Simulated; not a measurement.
Reactions of C2H9SbSi (`[CH3][Sb]([CH3])[SiH3]`).

Calculated with an electronic-structure code (gas phase, PBE0-D4/def2-TZVP geometries, no zero-point term in ΔE). CCSD(T)/CBS is the MP2 limit (def2-TZVPP, def2-QZVPP) plus CCSD(T) − MP2 in def2-TZVPP, frozen cores. This one scheme is used for every species. def2 core potentials past Kr. For Nb, Sb outer-core shells are correlated without core-valence functions, which leaves a few kJ/mol of doubt a bond. One conformer a species, not always the lowest.

(1) Order these by ΔE at CCSD(T)/CBS, lowest first. (An estimate is asked.)
A. `[CH3][Sb]([CH3])[SiH3]` + `OB(O[SiH3])O[SiH3]` → `[SiH3]OB(O[SiH3])O[SiH3]` + `[CH3][SbH][CH3]`
B. `[CH3][Sb]([CH3])[SiH3]` + `[NH]=[Nb]([F])([F])[F]` → `C[N]=[Nb]([F])([F])[F]` + `[CH3][SbH][SiH3]`
C. `[CH3][Sb]([CH3])[SiH3]` + `C=C(N)[SiH3]` → `C=C([SiH3])NC` + `[CH3][SbH][SiH3]`
D. `[CH3][Sb]([CH3])[SiH3]` + `OC(O)[SiH3]` → `OC([SiH3])O[SiH3]` + `[CH3][SbH][CH3]`
E. `[CH3][Sb]([CH3])[SiH3]` + `C[SiH](F)S` → `[CH3][SbH][SiH3]` + `C[Si](C)(F)S`
F. `[CH3][Sb]([CH3])[SiH3]` + `NBO` → `OBN[SiH3]` + `[CH3][SbH][CH3]`

Largest T1 diagnostic: 0.021, for `[NH]=[Nb]([F])([F])[F]`.

Results:

(1) A (-67.7 kJ/mol), D (-48.6 kJ/mol), E (-24.4 kJ/mol), F (-11.0 kJ/mol), B (+29.7 kJ/mol), C (+55.3 kJ/mol).

Wall-clock times of runs on species here: PBE0-D4/def2-TZVP vibrational analysis (11 runs), 62 s to 6.4 min each. They ran on 2 to 4 threads of various AMD EPYC, Arm Neoverse and Intel Xeon processors (where recorded), plus one NVIDIA H100 GPU for one of the runs. Some shared hosts and GPUs; development build.
